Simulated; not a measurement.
Consider the redistribution: `C[O][GeH]([OH])[F]` + `[F][Sc]([F])[Cl]` → `C[O][GeH]([OH])[Cl]` + `[F][Sc]([F])[F]`.

Calculated with an electronic-structure code (gas phase, PBE0-D4/def2-TZVP geometries, no zero-point term in ΔE). CCSD(T)/CBS is the MP2 limit (def2-TZVPP, def2-QZVPP) plus CCSD(T) − MP2 in def2-TZVPP, frozen cores. Functionals use def2-TZVPP. B3LYP here is the variant with VWN-RPA as its local correlation; programs differ in this. For Ge, Sc outer-core shells are correlated without core-valence functions, which leaves a few kJ/mol of doubt a bond. Scalar relativity is left out up to krypton. One conformer a species, not always the lowest.

`C[O][GeH]([OH])[F]`:

Z-matrix (Å, degrees):
```
C
O 1 1.416
H 1 1.095 2 111.7
H 1 1.095 2 111.3 3 122.1
H 1 1.091 2 107.5 3 -119.1
Ge 2 1.746 1 120.6 3 -51.8
F 6 1.738 2 109.0 1 -65.2
O 6 1.758 2 110.5 1 48.8
H 6 1.520 2 108.4 1 174.9
H 8 0.961 6 112.0 2 -118.6
```

`[F][Sc]([F])[Cl]`:

Z-matrix (Å, degrees):
```
Sc
F 1 1.825
Cl 1 2.297 2 121.1
F 1 1.825 2 117.7 3 180.0
```

`C[O][GeH]([OH])[Cl]`:

```xyz
10

C     0.840   -1.424   -0.165
O    -0.251   -0.690    0.354
Ge   -0.607    0.932   -0.220
O    -1.835    1.573    0.850
Cl    1.211    2.075   -0.064
H     0.712   -1.645   -1.231
H     0.886   -2.370    0.378
H     1.788   -0.895   -0.027
H    -1.121    1.006   -1.655
H    -1.624    1.438    1.778
```

`[F][Sc]([F])[F]`:

Cartesian coordinates in Å:
```
F 1.708 -0.040 0.676
Sc 0.000 0.000 0.000
F -0.915 1.591 -0.088
F -0.793 -1.550 -0.588
```

Problem. Is it downhill or uphill in electronic energy at CCSD(T)/CBS, and by how much? (An estimate is asked.)

Solution. The program gave: Downhill: ΔE = -0.12 eV.

Problem. What do these levels give: PBE-D4, B3LYP-D4, B2PLYP, MP2/def2-TZVPP, HF/CBS(def2), CCSD/CBS(def2)? (Best estimate.)

Solution. Computed: PBE-D4 -0.24, B3LYP-D4 -0.18, B2PLYP -0.14, MP2/def2-TZVPP -0.15, HF/CBS(def2) 0.05, CCSD/CBS(def2) -0.10 eV.

Largest T1 diagnostic among the species: 0.017.

From PBE to PBE0 (25 % exact exchange), in def2-TZVPP and without D4, ΔE moves by +0.05 eV. The D4 term adds −0.03 eV with B3LYP and −0.02 eV with PBE0; it sums over pairs of atoms, weighted by their polarisabilities, and B3LYP, whose exchange is more repulsive, gets the larger term.

Wall-clock times of runs on species here (4 to 10 atoms): PBE-D4/def2-TZVPP single point (4 runs), 1.9 to 4.2 s each on 2 to 4 threads; B3LYP-D4/def2-TZVPP single point (4 runs), 2.7 to 8 s each on 2 to 4 threads; PBE0-D4/def2-TZVP relaxation (4 runs), 11 to 48 s each on 2 to 4 threads, plus one NVIDIA H100 GPU for one of the runs; PBE0-D4/def2-TZVP vibrational analysis (3 runs), 38 s to 3.1 min each on 2 to 4 threads. They ran on AMD EPYC 7R13 or Intel Xeon Platinum 8259CL (where recorded). Some hosts and some GPUs were shared, so the times are rough. The program was a development build.
